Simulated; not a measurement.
Charge is removed step by step from the 6d down level of neutral flerovium, starting from [Rn] 5f14 6d(up 5, down 5) 7s2 7p2. Method: scalar-relativistic Kohn-Sham, SCAN, spin-polarised, spherical densities, finite nucleus; open shells are filled with parallel spins first (spin-orbit coupling, left out, can overturn this in heavy ions); meta-GGA in the generalised Kohn-Sham scheme; Fermi nuclear charge, rms radius 6.1 fm (estimated from 0.836 A^(1/3) + 0.57 fm); computed with a radial shooting solver on a logarithmic mesh with Libxc functionals.

removed (e) = 0: E - E(0) (eV) 0.000; eigenvalue (eV) -17.419; E minus straight line (eV) 0.000
removed (e) = 0.1: E - E(0) (eV) 1.788; eigenvalue (eV) -18.361; E minus straight line (eV) -0.451
removed (e) = 0.2: E - E(0) (eV) 3.672; eigenvalue (eV) -19.323; E minus straight line (eV) -0.807
removed (e) = 0.3: E - E(0) (eV) 5.652; eigenvalue (eV) -20.305; E minus straight line (eV) -1.066
removed (e) = 0.4: E - E(0) (eV) 7.732; eigenvalue (eV) -21.306; E minus straight line (eV) -1.226
removed (e) = 0.5: E - E(0) (eV) 9.912; eigenvalue (eV) -22.326; E minus straight line (eV) -1.284
removed (e) = 0.6: E - E(0) (eV) 12.195; eigenvalue (eV) -23.364; E minus straight line (eV) -1.241
removed (e) = 0.7: E - E(0) (eV) 14.583; eigenvalue (eV) -24.421; E minus straight line (eV) -1.092
removed (e) = 0.8: E - E(0) (eV) 17.076; eigenvalue (eV) -25.495; E minus straight line (eV) -0.839
removed (e) = 0.9: E - E(0) (eV) 19.679; eigenvalue (eV) -26.587; E minus straight line (eV) -0.475
removed (e) = 1: E - E(0) (eV) 22.393; eigenvalue (eV) -27.696; E minus straight line (eV) 0.000

Removing the whole electron costs 22.393 eV by Delta-SCF, against 17.419 eV from minus the eigenvalue at the starting occupation. Slater's transition state (half an electron removed) gives 22.326 eV. Integrating minus the eigenvalue over the occupation (Janak's theorem) gives 22.403 eV. In this scalar-relativistic scheme the density is built from large components alone, so the theorem holds only approximately. The mean slope of the eigenvalue, de/dn, is 10.3 eV per electron.

Time and hardware: 11 timed runs behind this needed 0.34 to 0.36 s of wall time each (median 0.35 s), on one thread (processor not recorded).
